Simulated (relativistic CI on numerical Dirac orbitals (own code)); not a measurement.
**Slater and spin-orbit integrals, Hs II**

Computed by Dirac-Coulomb-Breit CI, orbitals from a KLI potential per configuration, QED by a radiative potential, valence Slater integrals scaled by 0.85, P86 correlation energy added to each configuration (own radial code, finite nucleus).

Slater integrals F^k, G^k are unscaled and averaged over j, outside the closed core [Rn] 5f14; ζ comes from projecting the Hamiltonian with its Breit term on Σ l·s of the shell.

- 6d⁵7s²: F^2(6d,6d) = 52833, F^4(6d,6d) = 35016, ζ(6d) = 5374 cm⁻¹; <r>(6d) = 1.974, <r^2>(6d) = 4.536 (bohr units).
- 6d⁶7s: F^2(6d,6d) = 51876, F^4(6d,6d) = 34309, ζ(6d) = 5074.8, G^2(6d,7s) = 31140 cm⁻¹; <r>(6d) = 2.005, <r^2>(6d) = 4.692, <r>(7s) = 2.647, <r^2>(7s) = 7.867 (bohr units).
- 6d⁷: F^2(6d,6d) = 50869, F^4(6d,6d) = 33568, ζ(6d) = 4786 cm⁻¹; <r>(6d) = 2.038, <r^2>(6d) = 4.865 (bohr units).

Question: Give the Racah parameters of the d shell in 6d⁵7s².

Answer: B = F²/49 − 5F⁴/441 = 681 cm⁻¹ and C = 35F⁴/441 = 2779 cm⁻¹; values fitted to spectra at such low charge are typically 15 to 30 % smaller.

In this model ζ of a weakly bound d, f or g electron outside closed shells comes out too small, for d by up to a factor of two or three and at times with the wrong sign; that of an outer p electron is too small as well.

Correlation outside the listed configurations is missing or only estimated: errors of thousands of cm⁻¹ between configurations and terms are usual at this charge. Rates and lifetimes follow the computed energies and can be off by large factors. The fine structure of a lone outer electron comes out too small, for d and f at times inverted, and misplaced configurations move strength between like terms.

Averages of the first 10 configurations, taken without configuration mixing, which lowers the lowest level and can move excited configurations by several eV; other configurations of the list can lie among them:

```
Configuration  Parity  States  Average energy above the lowest level (eV)
       6d⁵7s²    even     252                                         4.9
        6d⁶7s    even     420                                         6.0
          6d⁷    even     120                                         8.2
      6d⁵7s7p     odd    3024                                        12.2
        6d⁶7p     odd    1260                                        13.7
     6d⁴7s²7p     odd    1260                                        11.8
     6d⁴7s²6f     odd    2940                                        20.1
        6d⁶7d    even    2100                                        18.8
      6d⁵7s8s    even    1008                                        16.5
        6d⁶6f     odd    2940                                        20.5
```

Time and hardware: the calculation behind this needed 2 s of wall time on one thread of Intel Xeon 6975P-C (Granite Rapids). The host was shared, so the time is rough.
